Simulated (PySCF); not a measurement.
## Computed structure and properties of [Pb(NC)2]2+

System: [Pb(NC)2]2+ (singlet); start: template (C2v). Method: PySCF 2.14.0, RKS PBE0, Pb def2-SVP with ECP60, N def2-SVP, C def2-SVP; non-relativistic Hamiltonian with scalar-relativistic core potentials where named; density fitting; no spin-orbit coupling.

Input of the relaxation:

```python
mol = gto.M(atom='''
Pb     0.00000     0.00000    -0.21473
N      1.90150    -0.00000     0.63627
C      2.97850    -0.00000     1.11827
N     -1.90150     0.00000     0.63627
C     -2.97850     0.00000     1.11827''',
    basis={'Pb': 'def2-SVP', 'N': 'def2-SVP', 'C': 'def2-SVP'},
    ecp={'Pb': 'def2-SVP'},
    charge=2, spin=0)
mf = dft.RKS(mol, xc='PBE0')
mf.grids.atom_grid = (50, 194)
mf = mf.density_fit()  # fitting sets: Pb def2-universal-JKFIT, N def2-universal-JKFIT, C def2-universal-JKFIT
mf.conv_tol = 1e-08; mf.max_cycle = 55
mf.kernel(dm0)  # dm0: converged density of the start geometry
# quasi-Newton relaxation in Cartesian coordinates to a largest gradient under 0.00045 Eh/bohr, steps kept in the point group
```

Run from Python with OMP_NUM_THREADS=2; the lines above give its settings. Where DIIS fails, smearing, a level shift and second-order steps follow.
It took 91 s on 2 threads of Arm Neoverse N1, with other jobs on the host, from the converged density of the start.

Course of the relaxation:

```
step  energy above end (eV)  largest force component within the symmetry (eV/Å)
   0                 0.4079                                               1.326
   1                 0.2171                                               1.833
   2                 0.0450                                               0.363
   3                 0.0141                                               0.104
   4                 0.0116                                               0.083
   5                 0.0106                                               0.071
   6                 0.0078                                               0.134
   7                 0.0050                                               0.128
   8                 0.0014                                               0.049
   9                 0.0007                                               0.208
  10                 0.0004                                               0.073
  11                 0.0001                                               0.020
  12                 0.0001                                               0.027
  13                 0.0000                                               0.026
  14                 0.0000                                               0.012
```

Relaxed geometry (C2v):

```xyz
5

Pb    0.0000    0.0000   -0.6628
N     1.9585    0.0000    0.6243
C     2.8799    0.0000    1.3543
N    -1.9585    0.0000    0.6243
C    -2.8799    0.0000    1.3543
```

```csv
contact,Å
Pb1–N2 (NC),2.344
Pb1–N4 (NC),2.344
```

On the finer grid (75, 302):

The HOMO is -19.49 eV, the LUMO is -18.46 eV and the dipole about the centre of mass is 3.16 D. The set of Mulliken populations of Pb1 outside the core potential is s 3.86, p 6.49, d 10.07 and the D3(BJ) dispersion energy (not in the energies) is -0.118 eV.

```json
{"atom": "Pb1", "Mulliken (e)": "1.59", "Löwdin (e)": "1.40", "spin (e)": "0.00"}
{"atom": "N2", "Mulliken (e)": "-0.20", "Löwdin (e)": "-0.08", "spin (e)": "0.00"}
{"atom": "C3", "Mulliken (e)": "0.40", "Löwdin (e)": "0.38", "spin (e)": "0.00"}
{"atom": "N4", "Mulliken (e)": "-0.20", "Löwdin (e)": "-0.08", "spin (e)": "0.00"}
{"atom": "C5", "Mulliken (e)": "0.40", "Löwdin (e)": "0.38", "spin (e)": "0.00"}
```

The gap is small, and the closed shell wasn't tested for a lower spin-broken solution.

On the grid (50, 194), as all that follows. Harmonic modes: a minimum within the noise of the softest modes; lowest 35 cm⁻¹ (negative: unstable), highest 2139 cm⁻¹, zero-point energy 0.347 eV.

Taking off one NC (charge -1, singlet; the rest: singlet) in vacuum, both parts rigid, costs 21.55 eV; the small basis without counterpoise inflates it. Most of it is the attraction of opposite charges; other ways to part are cheaper, and one spin state was tried for the rest.

Rigid scan of NC along the line from its metal:

distance to N2 (Å), energy (eV) and a bar:
```
     2.04      0.359 ##############################
     2.14      0.133 ###########
     2.24      0.028 ##
     2.34      0.000 
     2.44      0.021 ##
     2.54      0.070 ######
     2.74      0.202 #################
```

One start shape was tried, so this needn't be the lowest isomer.
